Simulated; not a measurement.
```yaml
crystal:
  periodic: [false, false, false]
  atoms:
    - {symbol: W, position_ang: [0.007281, -0.004584, -0.600895]}
    - {symbol: Si, position_ang: [-0.014406, 0.002702, 1.970470]}
    - {symbol: F, position_ang: [-0.993094, 1.110385, 2.693044]}
    - {symbol: F, position_ang: [1.409564, 0.294877, 2.740209]}
    - {symbol: F, position_ang: [-0.493294, -1.378242, 2.724856]}
    - {symbol: C, position_ang: [0.010881, 0.008040, -2.625232]}
    - {symbol: O, position_ang: [0.009339, 0.019127, -3.789503]}
    - {symbol: C, position_ang: [2.056376, -0.015274, -0.449269]}
    - {symbol: O, position_ang: [3.207245, -0.022771, -0.319587]}
    - {symbol: C, position_ang: [-2.041160, 0.003991, -0.460922]}
    - {symbol: O, position_ang: [-3.193726, 0.005261, -0.340092]}
    - {symbol: C, position_ang: [0.014733, 2.042604, -0.441549]}
    - {symbol: O, position_ang: [0.021333, 3.193548, -0.307538]}
    - {symbol: C, position_ang: [0.000974, -2.054041, -0.459437]}
    - {symbol: O, position_ang: [-0.002047, -3.205623, -0.334544]}
basis:
  gaussian: {orbitals: def2-TZVPD}
magnetization: {spin_polarized: true, initial_magnetization: 1}
hamiltonian: {xc: pbe0, dispersion: d4}
scf: {omitted_lower_state_checks: [starts]}
output: {orbitals: {seedname: orbitals}}
```

```sh
$ dft run in.yaml --threads 4 --pin off --events-out ev --progress --plain --max-ram 9574MiB
```

(1) Does this run fit into the memory that it is given?

Answers

(1) No. It has 591 basis functions, and the program plans for 12 GiB where 9 GiB are given.

Timing: the PBE0-D4/def2-TZVPD single point behind this (15 atoms in its input) lasted 39 s of wall time on 4 threads of Intel Xeon at 2.5 GHz. The host was shared with other jobs. The program was a development build.
